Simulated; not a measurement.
The rubidium ion Rb11+, configuration [Ne] 3s2 3p4 3d10 (not the ground configuration). Calculated with a radial shooting solver on a logarithmic mesh with Libxc functionals: non-relativistic Kohn-Sham, SOGGA, spin-polarised, spherical densities, point nucleus; open shells are filled with parallel spins first (spin-orbit coupling, left out, can overturn this in heavy ions); relativity is left out, which matters for an element this heavy.

X-ray form factor f0, the Fourier transform of the density (f0(0) = 26):

| sin(theta)/lambda (1/angstrom) | f0 (electrons) |
|---|---|
| 0.05 | 25.911 |
| 0.1 | 25.645 |
| 0.15 | 25.212 |
| 0.2 | 24.625 |
| 0.25 | 23.902 |
| 0.3 | 23.062 |
| 0.4 | 21.126 |
| 0.5 | 19.006 |
| 0.6 | 16.871 |
| 0.8 | 13.043 |
| 1 | 10.171 |
| 1.25 | 7.875 |
| 1.5 | 6.544 |
| 2 | 5.052 |

The calculation behind this took 0.13 s (wall time) on one thread (processor not recorded).
